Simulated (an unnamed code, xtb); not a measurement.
One start relaxed at several levels (xtb for GFN2-xTB, else the unnamed code in def2-TZVP with def2 ECPs; correlated levels with the program's default frozen cores; the unnamed code runs restricted): [TeH3]+, start shape: T-shaped.

```xyz
4

Te     0.0229    -0.3194     0.2931
H      0.5595     0.8181     1.4905
H     -0.5137    -1.4569    -0.9042
H     -0.0687     0.9581    -0.8795
```
Charge +1, spin multiplicity 1.

Saddle points are followed down their imaginary modes. Bonds are judged by distance (1.2 times the sum of covalent radii, 1.32 for bridging hydrogen, 1.5 where pieces are held stiffly; atoms across a flat four-ring of two O, N, S or halogen bridges, and doubly bridged s-block atoms, are not joined).

```csv
level,first stationary point,lowering from it (kcal/mol),final structure,point group,Te–H bonds (Å),lowest mode (cm⁻¹),"rough cost (core-s, shared machine)"
GFN2-xTB,minimum,0.0,"same bonds, pyramidal, angles summing to 272°",C3v,1.634,775,-
HF,"first-order saddle, 1233i cm⁻¹",46.7,"same bonds, pyramidal, angles summing to 281°",C3v,1.645,916,30
MP2,"first-order saddle, 1098i cm⁻¹",44.0,"same bonds, pyramidal, angles summing to 274°",C3v,1.647,846,60
CCSD(T),"first-order saddle, 1175i cm⁻¹",45.8,"same bonds, pyramidal, angles summing to 275°",C3v,1.658,841,400
```

GFN2-xTB: The run left the plane of its flat start without a push: numerical noise or an electronic solution of lower symmetry broke it.
HF, MP2, CCSD(T): The T shape is not stationary. It opens within its plane to a trigonal planar (D3h) saddle, and the lowering is counted from that saddle, so it is the barrier to inversion of the pyramid.
CCSD(T): Frozen orbitals beyond the core potentials: 4.
